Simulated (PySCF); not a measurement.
**Electronic absorption of Au(CNMe)Cl**

Compound: Au(CNMe)Cl, C2H3AuClN (singlet state).
SMILES: `C[N+]#[C-]->[Au][Cl]`

Computed with TDDFT CAM-B3LYP/def2-SVPD, vertical, gas phase, core orbitals frozen in the response, def2 core potentials past Kr (PySCF 2.14.0, density-fitted response routines). Isolated species at its PBE0-D3(BJ)/def2-SVP geometry, gas phase. Spin–orbit coupling is left out.

Task: List the vertical singlet excitations with oscillator strengths and describe the spectrum.

Result: 

| state | E (eV) | λ (nm) | ν̃ (cm⁻¹) | f | symmetry | main configurations (H = HOMO, L = LUMO) |
| --- | --- | --- | --- | --- | --- | --- |
| S1 | 5.41 | 229.3 | 43610 | 0.0000 | – | H-1/H→L/L+1 (≥85%) |
| S2 | 5.47 | 226.8 | 44080 | 0.0001 | – | H-1/H→L/L+1 (≥80%) |
| S3 | 5.47 | 226.8 | 44080 | 0.0001 | – | H-1/H→L/L+1 (≥80%) |
| S4 | 5.77 | 215.0 | 46520 | 0.049 | E | H-2→L/L+1 (≥90%) |
| S5 | 5.77 | 214.9 | 46520 | 0.049 | E | H-2→L/L+1 (≥90%) |
| S6 | 6.21 | 199.7 | 50080 | 0.419 | A1 | H-1/H→L/L+1 (≥87%) |
| S7 | 6.45 | 192.3 | 52010 | 0.0000 | – | H-3→L/L+1 (49%), H-4→L/L+1 (48%) |
| S8 | 6.45 | 192.3 | 52010 | 0.0000 | – | H-4→L/L+1 (49%), H-3→L/L+1 (48%) |
| S9 | 6.65 | 186.5 | 53630 | 0.023 | E | H-4→L/L+1 (≥43%), H-3→L/L+1 (≥43%) |
| S10 | 6.65 | 186.5 | 53630 | 0.023 | E | H-3→L/L+1 (≥43%), H-4→L/L+1 (≥43%) |

Triplets (Tamm–Dancoff): T1 5.13 eV, H-1/H→L/L+1 (≥78%); T2 5.27 eV, H-1/H→L/L+1 (≥74%); T3 5.27 eV, H-1/H→L/L+1 (≥74%).

The lowest singlet comes at 229 nm (522 kJ/mol) in the ultraviolet; it is dark (f under 0.0005); its leading configuration is HOMO-1/HOMO→LUMO/LUMO+1 (≥85%). The most intense listed level is S6 at 6.21 eV (200 nm, f = 0.419), 0.80 eV above S1. S2/S3, S4/S5, S7/S8 and S9/S10 lie within about 0.01 eV of each other in each set; the point group C3v has degenerate representations, and within a degenerate level the listed configurations can mix freely. For S1 the Löwdin share of gold is 16% in HOMO-1 and 31% in LUMO; for S6 the Löwdin share of gold is 16% in HOMO-1 and 31% in LUMO+1. Orbital energies (eV): HOMO-3 -10.64, HOMO-2 -9.37, HOMO-1 -8.62, HOMO -8.62, LUMO -0.20, LUMO+1 -0.20, LUMO+2 0.42. Weighted by f, the mean energy of these states is 6.17 eV. No computed singlet lies in the visible range (380 to 750 nm); the lowest, at 229 nm, stands 2.14 eV above its violet end (3.26 eV). Symmetry labels in C3v follow from the direction of the transition dipole and are given only for states with f of 0.002 or more. Orbitals of the list HOMO-3 to LUMO+2 that lie within 0.01 eV of each other are written together with a slash and their weights summed (≥ marks a lower bound); for degenerate orbitals outside that list single weights are arbitrary. The window holds the lowest 10 singlets.

Time: 21 s wall. Hardware: Arm Neoverse V1, one thread, no GPU, shared host.
